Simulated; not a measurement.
Reaction (cleavage of the Si–As bond): `[SiH3]C[AsH][SiH3]` + `C#CN` → `C#CN[SiH3]` + `[SiH3]C[AsH2]`

Isolated molecules relaxed with PBE0-D4/def2-TZVP; ΔE leaves out vibrations. CCSD(T)/CBS is the MP2 limit (def2-TZVPP, def2-QZVPP) plus CCSD(T) − MP2 in def2-TZVPP, frozen cores. This one scheme is used for every species. Functionals use def2-TZVPP. B3LYP here is the variant with VWN-RPA as its local correlation; programs differ in this. For As outer-core shells are correlated without core-valence functions, which leaves a few kJ/mol of doubt a bond. Scalar relativity is left out up to krypton. One conformer a species, not always the lowest.

| level | ΔE (kJ/mol) | difference from CCSD(T)/CBS |
| --- | --- | --- |
| PBE-D4 | -10.2 | 13.0 |
| r2SCAN-D4 | -19.7 | 3.5 |
| PBE0-D4 | -13.7 | 9.5 |
| B3LYP-D4 | -24.1 | -0.9 |
| ωB97X-V | -24.3 | -1.1 |
| ωB97M-V | -24.7 | -1.5 |
| B2PLYP | -27.5 | -4.3 |
| PBE | -11.9 | 11.3 |
| r2SCAN | -20.2 | 3.0 |
| PBE0 | -15.3 | 7.9 |
| B3LYP | -26.8 | -3.6 |
| HF/def2-TZVPP | -39.2 | -16.0 |
| MP2/def2-TZVPP | -25.8 | -2.6 |
| SCS-MP2/def2-TZVPP | -30.2 | -7.0 |
| CCSD/def2-TZVPP | -27.3 | -4.1 |
| CCSD(T)/def2-TZVPP | -24.8 | -1.6 |
| HF/def2-QZVPP | -40.9 | -17.7 |
| MP2/def2-QZVPP | -25.5 | -2.3 |
| SCS-MP2/def2-QZVPP | -30.2 | -7.0 |
| HF/CBS(def2) | -41.2 | -18.0 |
| MP2/CBS(def2) | -24.2 | -1.0 |
| CCSD/CBS(def2) | -25.6 | -2.4 |
| CCSD(T)/CBS | -23.2 | 0 |

Largest T1 diagnostic among the species: 0.012.

From PBE to PBE0 (25 % exact exchange), in def2-TZVPP and without D4, ΔE moves by −3.4 kJ/mol. In def2-TZVPP, CCSD(T) changes the Hartree–Fock value by +14.3 kJ/mol (the triples alone add +2.4 kJ/mol) and MP2 changes it by +13.4 kJ/mol.

CCSD(T)/CBS has its own doubt, a few kJ/mol and more with outer-core shells, so smaller differences from it don't rank the levels.

Wall times of runs on species here (6 to 13 atoms): PBE-D4/def2-TZVPP single point (4 runs), 0.6 to 3.9 s each on 2 to 4 threads; B97M-V/def2-TZVPP single point (3 runs), 1.4 to 16 s each on 2 threads; PBE0-D4/def2-TZVP relaxation (4 runs), 4.1 to 89 s each on 2 to 4 threads; CCSD(T)/def2-QZVPP single point, 2.9 min on 2 threads. They ran on AMD EPYC 7B13 or Arm Neoverse V1 (where recorded). Some hosts were shared, so the times are rough. The program was a development build.
